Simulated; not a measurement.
Starting geometry of a relaxation: [WH5]+, start shape: square pyramidal.

```xyz
6

W      0.0000     0.0000    -0.0569
H      0.0000     0.0000     1.9716
H      1.9842     0.0000    -0.4787
H      0.0000     1.9842    -0.4787
H     -1.9842     0.0000    -0.4787
H      0.0000    -1.9842    -0.4787
```
Charge +1, spin multiplicity 1.

**Question.** What does the optimisation end at, by PBE-D3(BJ)/def2-TZVP with def2 ECPs, restricted as run?

**Answer.** After 8 energy evaluations the energy has fallen by 103.0 kcal/mol and the intended bonds are there, in a shape that is five-coordinate with largest angles of 121° and 121°. The end point (C4v): saddle of order 2, 258i, 258i cm⁻¹. The lowest imaginary mode moves mainly H3, H5. The symmetry of the start probably held the run here.
Pushed off the saddle, the structure relaxes by a further 2.00 kcal/mol and now the bonds are those of the previous point, in a shape that is five-coordinate with largest angles of 120° and 120° (now against before: sorted bond angles differing by up to 31°). The end point (C2v): minimum.

Final geometry:
Distances (Å): W1–H2 1.702, W1–H3 1.679, W1–H4 1.657, W1–H5 1.679, W1–H6 1.702; angles (°): H2–W1–H3 105.8, H2–W1–H4 120.3, H2–W1–H5 105.8, H2–W1–H6 119.5, H3–W1–H4 57.4, H3–W1–H5 114.8, H3–W1–H6 105.7, H4–W1–H5 57.4, H4–W1–H6 120.3, H5–W1–H6 105.7.

Spin–orbit coupling is left out, which matters for heavy atoms. Bonds are judged by distance (1.2 times the sum of covalent radii, 1.32 for bridging hydrogen, 1.5 where pieces are held stiffly; atoms across a flat four-ring of two O, N, S or halogen bridges, and doubly bridged s-block atoms, are not joined).
